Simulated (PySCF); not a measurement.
The same groups moved round the core (silole amino). All species are isolated molecules in the gas phase. One relaxed conformer stands for each flexible species; it need not be the lowest. Strings in code marks are SMILES.

The four lowest singlet excitations (Tamm–Dancoff). The numbers are results of PBE-D3(BJ)/def2-TZVP run with PySCF, not measurements. Excitations are Tamm–Dancoff values on a coarser integration grid. The basis has no diffuse functions, so Rydberg states are missing or too high.

```
state  energy (eV)  wavelength (nm)  oscillator strength
-----  -----------  ---------------  -------------------
S1            3.76              330                0.156
S2            4.18              297                0.000
S3            4.90              253                0.001
S4            5.31              233                0.000
```

Task: Identify which member gives these states.
A) `NC1=CC=C[SiH2]1`
B) `N[SiH]1C=CC=C1`
C) `NC1=C[SiH2]C=C1`

Result: A, `NC1=CC=C[SiH2]1`
